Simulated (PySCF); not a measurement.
**C4H11N2OSi: g tensor and hyperfine couplings**

C₄H₁₁N₂OSi (doublet state).
Numbering: `[CH3:1][C:2](=[O:3])[N:4][SiH2:5][N:6]([CH3:7])[CH3:8]` (hydrogens: H9, H10, H11 on C1; H12, H13 on Si5; H14, H15, H16 on C7; H17, H18, H19 on C8)

Geometry (GFN2-xTB, Å), atoms numbered from 1 in this order:
```xyz
19
C4H11N2OSi angstrom
C      3.2384    0.0558   -0.2925
C      2.2634   -1.0141    0.3035
O      2.7544   -2.0549    0.6877
N      1.0261   -0.6340    0.2880
Si     0.1213    0.7355   -0.0979
N     -1.4732    0.0657   -0.3117
C     -2.5622    0.9296   -0.6387
C     -1.8539   -1.1491    0.3405
H      3.0020    0.1820   -1.3436
H      4.2524   -0.3111   -0.1684
H      3.0934    0.9942    0.2308
H      0.1631    1.6967    1.0169
H      0.3754    1.4436   -1.3601
H     -3.3034    0.3903   -1.2353
H     -2.1964    1.7794   -1.2091
H     -3.0667    1.3066    0.2593
H     -2.2072   -0.9745    1.3633
H     -0.9798   -1.7963    0.3936
H     -2.6571   -1.6362   -0.2184
```

The hyperfine couplings belong to this conformer and change with its torsions.

Theory: PySCF, UKS B3LYP, pcH-1 on C H N O Si, non-relativistic, mean-field spin-orbit, GIAO. Isolated species at its GFN2-xTB geometry (one conformer only). Couplings are sensitive to structure, and on GFN2-xTB geometries they can be far from those on DFT ones. The SCF solution wasn't tested for stability.

- g1, g2, g3: 2.00250, 2.00305, 2.00492
- g_iso: 2.00349
- Form of g: rhombic: the two nearest values differ by 23 % of g3 − g1
- ⟨S²⟩: 0.7562 (exact 0.7500)
- α and β electrons: 36, 35
- Total energy: -633.26275 Eh

Isotropic coupling and dipolar principal values T1 to T3, in MHz; ρ(0) is the spin density at the nucleus:

```json
{"atom": "C1", "isotope": "13C", "a_iso": "88.4", "of which spin–orbit": "-0.1", "T1": "-14.9", "T2": "-14.7", "T3": "29.6", "Mulliken spin population": "0.14", "ρ(0) (bohr⁻³)": "0.0787"}
{"atom": "C2", "isotope": "13C", "a_iso": "-48.6", "of which spin–orbit": "0.0", "T1": "-9.8", "T2": "-0.9", "T3": "10.7", "Mulliken spin population": "-0.02", "ρ(0) (bohr⁻³)": "-0.0432"}
{"atom": "O3", "isotope": "17O", "a_iso": "-2.3", "of which spin–orbit": "-0.2", "T1": "-31.2", "T2": "14.2", "T3": "17.0", "Mulliken spin population": "0.08", "ρ(0) (bohr⁻³)": "0.0034"}
{"atom": "N4", "isotope": "14N", "a_iso": "29.0", "of which spin–orbit": "0.1", "T1": "-29.1", "T2": "-27.0", "T3": "56.1", "Mulliken spin population": "0.62", "ρ(0) (bohr⁻³)": "0.0894"}
{"atom": "Si5", "isotope": "29Si", "a_iso": "16.6", "of which spin–orbit": "0.0", "T1": "-5.2", "T2": "1.2", "T3": "4.1", "Mulliken spin population": "-0.03", "ρ(0) (bohr⁻³)": "-0.0187"}
{"atom": "N6", "isotope": "14N", "a_iso": "3.2", "of which spin–orbit": "0.0", "T1": "-7.5", "T2": "-7.1", "T3": "14.6", "Mulliken spin population": "0.15", "ρ(0) (bohr⁻³)": "0.0097"}
{"atom": "C7", "isotope": "13C", "a_iso": "-5.7", "of which spin–orbit": "0.0", "T1": "-0.9", "T2": "0.1", "T3": "0.9", "Mulliken spin population": "-0.01", "ρ(0) (bohr⁻³)": "-0.0050"}
{"atom": "C8", "isotope": "13C", "a_iso": "4.7", "of which spin–orbit": "0.0", "T1": "-3.2", "T2": "-1.5", "T3": "4.7", "Mulliken spin population": "0.01", "ρ(0) (bohr⁻³)": "0.0041"}
{"atom": "H9", "isotope": "1H", "a_iso": "-11.8", "of which spin–orbit": "0.0", "T1": "-7.6", "T2": "-1.8", "T3": "9.5", "Mulliken spin population": "-0.01", "ρ(0) (bohr⁻³)": "-0.0026"}
{"atom": "H10", "isotope": "1H", "a_iso": "24.1", "of which spin–orbit": "0.0", "T1": "-7.4", "T2": "-1.2", "T3": "8.7", "Mulliken spin population": "0.01", "ρ(0) (bohr⁻³)": "0.0054"}
{"atom": "H11", "isotope": "1H", "a_iso": "-11.3", "of which spin–orbit": "0.0", "T1": "-7.8", "T2": "-1.7", "T3": "9.5", "Mulliken spin population": "-0.01", "ρ(0) (bohr⁻³)": "-0.0025"}
{"atom": "H12", "isotope": "1H", "a_iso": "21.4", "of which spin–orbit": "0.0", "T1": "-2.6", "T2": "-2.0", "T3": "4.6", "Mulliken spin population": "0.01", "ρ(0) (bohr⁻³)": "0.0048"}
{"atom": "H13", "isotope": "1H", "a_iso": "11.6", "of which spin–orbit": "0.0", "T1": "-2.9", "T2": "-1.2", "T3": "4.2", "Mulliken spin population": "0.01", "ρ(0) (bohr⁻³)": "0.0026"}
{"atom": "H14", "isotope": "1H", "a_iso": "21.7", "of which spin–orbit": "0.0", "T1": "-1.7", "T2": "-0.9", "T3": "2.7", "Mulliken spin population": "0.01", "ρ(0) (bohr⁻³)": "0.0049"}
{"atom": "H15", "isotope": "1H", "a_iso": "0.3", "of which spin–orbit": "0.0", "T1": "-1.7", "T2": "-1.0", "T3": "2.6", "Mulliken spin population": "0.00", "ρ(0) (bohr⁻³)": "0.0001"}
{"atom": "H16", "isotope": "1H", "a_iso": "23.0", "of which spin–orbit": "0.0", "T1": "-1.4", "T2": "-1.3", "T3": "2.8", "Mulliken spin population": "0.01", "ρ(0) (bohr⁻³)": "0.0052"}
{"atom": "H17", "isotope": "1H", "a_iso": "30.8", "of which spin–orbit": "0.0", "T1": "-2.7", "T2": "-0.4", "T3": "3.0", "Mulliken spin population": "0.01", "ρ(0) (bohr⁻³)": "0.0069"}
{"atom": "H18", "isotope": "1H", "a_iso": "18.8", "of which spin–orbit": "0.0", "T1": "-8.3", "T2": "-1.7", "T3": "10.1", "Mulliken spin population": "0.00", "ρ(0) (bohr⁻³)": "0.0042"}
{"atom": "H19", "isotope": "1H", "a_iso": "0.5", "of which spin–orbit": "0.0", "T1": "-2.6", "T2": "-1.3", "T3": "3.9", "Mulliken spin population": "0.00", "ρ(0) (bohr⁻³)": "0.0001"}
```

Largest spin populations (Mulliken): N4 (+0.62), N6 (+0.15), C1 (+0.14) and O3 (+0.08).

Axes: g1 points within 14° of the C1–C2 bond and g3 points within 6° of the C1–H9 bond.

Under fast tumbling the dipolar parts average out, and these isotropic splittings remain: 1 × 14N (N4, I = 1, 3 lines) with 1.04 mT, 3 × 1H (H17/H18/H19, I = 1/2, 4 lines) with 0.60 mT, 2 × 1H (H12/H13, I = 1/2, 3 lines) with 0.59 mT, 3 × 1H (H14/H15/H16, I = 1/2, 4 lines) with 0.54 mT and 1 × 14N (N6, I = 1, 3 lines) with 0.11 mT.

Means are taken over nuclei equivalent by connectivity, which assumes that they swap fast. C7 and C8, with what hangs on them, aren't averaged: N6 is flat or nearly so (angle sum 355°), and its turn about the short N6–Si5 bond (1.74 Å) is taken as slow. The three 1H nuclei of mean +16.7 MHz run from 0.5 to 30.8 MHz in the frozen geometry. The three 1H nuclei of mean +15.0 MHz run from 0.3 to 23.0 MHz in the frozen geometry. The 1H value of +16.5 MHz is a mean of couplings from 11.6 to 21.4 MHz in this one geometry, not an average over conformers.

The 13C coupling of C1 (88.4 MHz) shows only in satellite lines or after enrichment, since that isotope makes up about 1.07 % of natural carbon.

The 29Si coupling of Si5 (16.6 MHz) shows only in satellite lines or after enrichment, since that isotope makes up about 4.7 % of natural silicon.

The spin density at the nucleus, in bohr⁻³, is negative for C2 (-0.0432), Si5 (-0.0187) and C7 (-0.0050), for instance. A restricted open-shell determinant has no negative spin density anywhere; here it arises because α and β orbitals differ (spin polarisation).

Run time: the PySCF run behind this (19 atoms in its input) took 2.8 min on one thread of Arm Neoverse V1, with a peak memory of 1.1 GiB. The host was shared with other jobs, which can slow a run.
